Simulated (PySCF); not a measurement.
Exercise with solution: oscillator strength and radiative lifetime

C3H5GeNO, SMILES C=[CH][Ge@@H]1[N]=C[O]1.

Geometry optimised at PBE0-D3(BJ)/def2-SVP. The structure was generated by enumeration; whether it is a known compound was not checked. One conformer was computed; it need not be the lowest.

TDDFT-PBE/def2-SVPD in PySCF 2.14.0 puts the first singlet state with f over 0.02 at 3.90 eV (vertical), with the transition dipole (-0.493, 0.102, 0.098) in atomic units.

Problem. Find the oscillator strength, the wavelength and the radiative lifetime that this transition would have in vacuum if emission retraced absorption.

Solution. 
|μ|² = 0.2631 au, so |μ| = 1.30 D. ΔE = 3.90/27.211 = 0.1433 hartree. f = (2/3) ΔE |μ|² = 0.025 (the program prints 0.025).
λ = 1239.84/3.90 = 318 nm; ν = 31456 cm⁻¹.
Einstein's coefficient A = 0.6670 ν² f s⁻¹ (ν in cm⁻¹) = 1.7e7 s⁻¹, so τ = 1/A = 60 ns. This state is S1. The figure is the radiative limit of this one transition; relaxation, internal conversion, crossing to triplets and a medium change what is measured.
